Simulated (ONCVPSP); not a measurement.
**thorium ONCV: all-electron and pseudo phase curves**

ONCVPSP 4.0.1 input, shortened (lines: element, Z, core and valence counts, functional; n l f; lmax; l rc ep ncon nbas qcut; lloc lpopt rc5 dvloc0; l nproj debl; icmod fcfact rcfact), PBE, scalar-relativistic:

```
  Th 90.00   13    4        4      upf
    1    0    2.00
    2    0    2.00
    2    1    6.00
    3    0    2.00
    3    1    6.00
    3    2   10.00
    4    0    2.00
    4    1    6.00
    4    2   10.00
    4    3   14.00
    5    0    2.00
    5    1    6.00
    5    2   10.00
    6    0    2.00
    6    1    6.00
    6    2    2.00
    7    0    2.00
    3
    0    2.45    0.00    5   10    4.90
    1    2.50    0.00    4    9    6.90
    2    2.65    0.00    3    8    3.80
    3    2.30    0.14    5    9    5.30
    4    2    2.15    6.00
    0    2    0.60
    1    2    1.90
    2    1    3.90
    3    1    1.40
    0    0.00    0.00
```

In the f channel the program set the typed energies aside and used -0.140 Ha.

The phase is arctan(r·R′/R) of the radial function R(r), unwrapped; energies in Ha, scanned from -3 to 5 Ha. A pole is an energy at which the radial function vanishes at the test radius. The pseudo phase is shifted by a multiple of π to meet the all-electron one at the reference energy, and phase errors are pseudo minus all-electron; the curves can meet again beyond the range given. Levels narrower than the energy grid can be missing from the lists of poles.

```json
{"channel": "s", "radius (bohr)": "2.49", "reference energy (Ha)": "-0.16", "poles, all-electron": "-1.49, 3.05", "poles, pseudo": "-1.49, 3.05", "unbroken range about the reference energy with phases within 0.05 rad": "the whole range", "phase error 1 Ha above the reference energy (rad)": "+0.000"}
{"channel": "p", "radius (bohr)": "2.55", "reference energy (Ha)": "-0.86", "poles, all-electron": "-0.43, 4.03", "poles, pseudo": "-0.43, 4.03", "unbroken range about the reference energy with phases within 0.05 rad": "the whole range", "phase error 1 Ha above the reference energy (rad)": "-0.000"}
{"channel": "d", "radius (bohr)": "2.69", "reference energy (Ha)": "-0.11", "poles, all-electron": "0.79, 4.96", "poles, pseudo": "0.77, 4.80", "unbroken range about the reference energy with phases within 0.05 rad": "below 1.7", "phase error 1 Ha above the reference energy (rad)": "-0.008"}
{"channel": "f", "radius (bohr)": "2.34", "reference energy (Ha)": "-0.14", "poles, all-electron": "0.12, 3.79", "poles, pseudo": "0.15", "unbroken range about the reference energy with phases within 0.05 rad": "-0.3 to 0.3", "phase error 1 Ha above the reference energy (rad)": "+0.196"}
```

Phases in the p channel:

| E (Ha) | all-electron | pseudo |
| --- | --- | --- |
| -2.98 | 1.335 | 1.335 |
| -2.54 | 1.293 | 1.293 |
| -2.10 | 1.219 | 1.218 |
| -1.66 | 1.032 | 1.032 |
| -1.22 | -0.028 | -0.028 |
| -0.78 | -1.363 | -1.363 |
| -0.34 | -1.606 | -1.606 |
| 0.10 | -1.736 | -1.736 |
| 0.54 | -1.891 | -1.891 |
| 0.98 | -2.253 | -2.253 |
| 1.42 | -3.506 | -3.505 |
| 1.86 | -4.279 | -4.279 |
| 2.30 | -4.490 | -4.490 |
| 2.74 | -4.585 | -4.584 |
| 3.18 | -4.641 | -4.641 |
| 3.62 | -4.681 | -4.681 |
| 4.06 | -4.715 | -4.714 |
| 4.50 | -4.746 | -4.746 |
| 4.94 | -4.780 | -4.779 |

Cost: the ONCVPSP run behind this took 7.7 s on one thread (processor not recorded).
